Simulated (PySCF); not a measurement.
Someone meant to run PySCF with B3LYP/6-311G** on CH3S (SMILES [CH2]S), doublet, at a GFN2-xTB geometry.

Here is a job for PySCF.
```python
from pyscf import gto, scf, dft

mol = gto.Mole()
mol.atom = '''
C     0.15370520    2.12034225   -0.23717431
S    -0.13779144   -1.06209816    0.25151835
H     1.51520508   -1.81002383   -1.50197736
H    -1.00678408    3.28669235    0.94084212
H     0.77401064    2.79484861   -2.04011251
'''
mol.basis = '6-311g**'
mol.charge = 0
mol.spin = 1
mol.verbose = 5
mol.build()

mf = dft.UKS(mol)
mf.xc = 'b3lyp'
mf.kernel()
```

What the program printed (banner, timings and long lists left out):

```
  2.30595930e+01  1.88542873e+02]
multiplicity <S^2> = 1.4742573  2S+1 = 2.6262196
nelec by numeric integration = [13.00000036 12.000001  ]
E1 = -655.5581555843291  E2 = 190.97021477209051  Ecoul = 222.57235918538888  Exc = -31.602144413298372
cycle= 49 E= -437.564319915468  delta_E= -6.96e-10  |g|= 5.36e-05  |ddm|= 6.06e-05
  alpha mo_energy =
[-8.89093304e+01 -1.03539430e+01 -7.98759211e+00 -5.95692434e+00
 -5.95047811e+00 -5.93873136e+00 -6.95800139e-01 -5.57678370e-01
 -3.38185123e-01 -3.22498652e-01 -3.18173063e-01 -2.90250711e-01
 -2.74987314e-01 -1.88826128e-01 -1.62065310e-01 -1.07357640e-01
 -8.43797344e-02  1.80511357e-01  1.82684876e-01  1.91154828e-01
  2.34821948e-01  2.61382944e-01  2.75312158e-01  3.69028414e-01
  3.96669250e-01  4.91802245e-01  4.99793404e-01  5.63139075e-01
  7.18773539e-01  7.31707846e-01  7.50816205e-01  7.52705617e-01
  7.64981142e-01  1.11356197e+00  1.13675534e+00  1.20418267e+00
  1.25443097e+00  1.25930879e+00  1.27651003e+00  1.28398767e+00
  1.29380745e+00  1.32381922e+00  1.34118929e+00  1.35786191e+00
  1.36986017e+00  1.50187137e+00  1.52179721e+00  1.54311630e+00
  1.64682858e+00  1.68476081e+00  2.18194435e+00  2.20323026e+00
  2.23108653e+00  2.51781571e+00  2.62797729e+00  2.64489168e+00
  7.43487439e+00  1.71443946e+01  1.71514703e+01  1.71568347e+01
  2.30753935e+01  1.88538369e+02]
  beta  mo_energy =
[-8.89044095e+01 -1.03691129e+01 -7.98313575e+00 -5.94952109e+00
 -5.93983044e+00 -5.93581573e+00 -6.58844723e-01 -6.10134197e-01
 -3.16146591e-01 -3.06355569e-01 -2.98282348e-01 -2.63153930e-01
 -1.79686678e-01 -1.77332235e-01 -1.74655947e-01 -1.11509993e-01
 -7.85706628e-02  1.85501284e-01  1.88675328e-01  2.07688123e-01
  2.60614806e-01  2.89941564e-01  3.07705611e-01  3.60125631e-01
  3.94831086e-01  4.71968075e-01  4.78049434e-01  5.58440466e-01
  7.53858020e-01  7.54444477e-01  7.65275201e-01  7.80909916e-01
  8.12928547e-01  1.11069840e+00  1.13887653e+00  1.21361278e+00
  1.23845666e+00  1.25050162e+00  1.29302371e+00  1.29794777e+00
  1.33504263e+00  1.37268621e+00  1.39288766e+00  1.39568749e+00
  1.41362927e+00  1.52874608e+00  1.54290897e+00  1.54904075e+00
  1.68954955e+00  1.71924584e+00  2.20946994e+00  2.29750270e+00
  2.31169792e+00  2.50982535e+00  2.58023291e+00  2.62049988e+00
  7.44433030e+00  1.71552519e+01  1.71576785e+01  1.71675599e+01
  2.30595957e+01  1.88542872e+02]
multiplicity <S^2> = 1.4742882  2S+1 = 2.6262431
nelec by numeric integration = [13.00000036 12.000001  ]
E1 = -655.5581988772035  E2 = 190.97025806746694  Ecoul = 222.5724068433894  Exc = -31.602148775922437
cycle= 50 E= -437.564319912965  delta_E= 2.5e-09  |g|= 5.09e-05  |ddm|= 5.86e-05
SCF not converged.
SCF energy = -437.564319912965 after 50 cycles  <S^2> = 1.4742882  2S+1 = 2.6262431
```

Q: Find the mistake and give the fix.

A: Coordinates in bohr were typed where the program reads ångström. The run doesn't converge: `SCF not converged.`. Mend: convert the coordinates to ångström or declare the unit.
```diff
 mol.atom = '''
-C     0.15370520    2.12034225   -0.23717431
-S    -0.13779144   -1.06209816    0.25151835
-H     1.51520508   -1.81002383   -1.50197736
-H    -1.00678408    3.28669235    0.94084212
-H     0.77401064    2.79484861   -2.04011251
+    C     0.081337    1.122037   -0.125507
+    S    -0.072916   -0.562038    0.133098
+    H     0.801812   -0.957823   -0.794812
+    H    -0.532767    1.739243    0.497872
+    H     0.409589    1.478970   -1.079581
 '''
```
The mended run converges to -438.07747 Eh.
